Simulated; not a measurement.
Isolated molecules relaxed with PBE0-D4/def2-TZVP; ΔE leaves out vibrations. CCSD(T)/CBS adds triple-zeta CCSD(T) − MP2 to the extrapolated MP2 energy (def2 sets, frozen cores). This one scheme is used for every species. DFT in def2-TZVPP.

`C#C[Si](F)(F)Cl` + H₂ → `F[SiH](F)Cl` + `C#C`  (hydrogenolysis of the Si–C bond)

```csv
species,RPA@PBE/def2-TZVPP energy (Eh)
`C#C[Si](F)(F)Cl`,-1025.53413
H₂,-1.20767
`F[SiH](F)Cl`,-949.39826
`C#C`,-77.33737
```

Q: Work out ΔE.

A: ΔE = (-949.39826) + (-77.33737) − (-1025.53413) − (-1.20767) = 0.00617 Eh = +16.2 kJ/mol. CCSD(T)/CBS gives +17.8 kJ/mol.

Largest T1 diagnostic among the species: 0.013.

In def2-TZVPP, CCSD(T) changes the Hartree–Fock value by +19.5 kJ/mol (the triples alone add +5.0 kJ/mol) and MP2 changes it by +26.4 kJ/mol. From r2SCAN to r2SCAN0 (25 % exact exchange), in def2-TZVPP and without D4, ΔE moves by −4.8 kJ/mol.

Wall times of runs on species here: PBE0-D4/def2-TZVP vibrational analysis (4 runs), 0.15 to 84 s each. They ran on 2 to 4 threads of Arm Neoverse V2 (where recorded). Some shared hosts; development build.
